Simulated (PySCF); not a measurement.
## Correlation energy of Cr²⁺ (chromium, charge +2)

[Ar] 3d4, high-spin 5D determinant. Calculation: PySCF 2.14, in x2c-QZVPPall; scalar relativity by spin-free X2C-1e. Frozen: [Ar]; 4 electrons correlated.

| level | correlation energy (mhartree) |
| --- | --- |
| CCSD | -48.38 |
| (T) | -0.43 |
| CCSD(T) | -48.81 |

Diagnostics: T1 = 0.0037, D1 = 0.0053, largest double amplitude 0.015.

Cost of the coupled-cluster step: of the order of 11 core-seconds, for 4 correlated electrons.

Iterations:

```
CC2 = 0
CCSD nocc = (np.int64(4), np.int64(0)), nmo = (87, 87)
frozen orbitals [[0, 1, 2, 3, 4, 5, 6, 7, 8], [0, 1, 2, 3, 4, 5, 6, 7, 8]]
max_cycle = 100
direct = 0
conv_tol = 1e-08
conv_tol_normt = 1e-06
diis_space = 8
diis_start_cycle = 0
Init t2, MP2 energy = -0.0435632856694586
Init E_corr(UCCSD) = -0.0435632857054644
cycle = 1  E_corr(UCCSD) = -0.0476868570991719  dE = -0.00412357139  norm(t1,t2) = 0.0125435
cycle = 2  E_corr(UCCSD) = -0.0482236883904992  dE = -0.000536831291  norm(t1,t2) = 0.00376731
cycle = 3  E_corr(UCCSD) = -0.0483889471049357  dE = -0.000165258714  norm(t1,t2) = 0.00159611
cycle = 4  E_corr(UCCSD) = -0.0483709936678976  dE = 1.7953437e-05  norm(t1,t2) = 0.000410224
cycle = 5  E_corr(UCCSD) = -0.048377883418035  dE = -6.88975014e-06  norm(t1,t2) = 8.37025e-05
cycle = 6  E_corr(UCCSD) = -0.0483777356996772  dE = 1.47718358e-07  norm(t1,t2) = 1.46982e-05
cycle = 7  E_corr(UCCSD) = -0.0483776846273901  dE = 5.10722871e-08  norm(t1,t2) = 5.94785e-06
cycle = 8  E_corr(UCCSD) = -0.0483776987892348  dE = -1.41618447e-08  norm(t1,t2) = 2.21449e-06
cycle = 9  E_corr(UCCSD) = -0.0483776983192497  dE = 4.69985016e-10  norm(t1,t2) = 6.94152e-07
UCCSD converged
E(UCCSD) = -1048.949904236052  E_corr = -0.04837769831924973
UCCSD(T) correction = -0.000427551138779976
```
